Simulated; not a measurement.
Species: Ds I. Configuration: [Rn] 5f14 6d10 (a chosen configuration; the ground configuration is not known). All-electron calculation, scalar-relativistic Kohn-Sham, XLYP, spin-polarised, spherical densities, finite nucleus; Fermi nuclear charge, rms radius 6.05 fm (estimated from 0.836 A^(1/3) + 0.57 fm). Program: a radial shooting solver on a logarithmic mesh with Libxc functionals.

Unscreened Slater integrals over Kohn-Sham orbitals (cm^-1). They are taken over the spin-up orbitals.

integral,value
"F0(6d,6d)",100300
"F2(6d,6d)",51287
"F4(6d,6d)",33643
"F0(6d,6p)",120120
"F2(6d,6p)",55603
"G1(6d,6p)",60489
"G3(6d,6p)",37818
"F0(6d,5f)",129540
"F2(6d,5f)",35529
"F4(6d,5f)",17187
"G1(6d,5f)",12030
"G3(6d,5f)",10607
"G5(6d,5f)",8495.4
"F0(6p,6p)",160270
"F2(6p,6p)",87664
"F0(6p,5f)",188120
"F2(6p,5f)",76120
"G2(6p,5f)",37559
"G4(6p,5f)",29723
"F0(5f,5f)",263450
"F2(5f,5f)",134030
"F4(5f,5f)",89240
"F6(5f,5f)",66271

Cost: the calculation behind this took 0.49 s of wall time on one thread (processor not recorded).
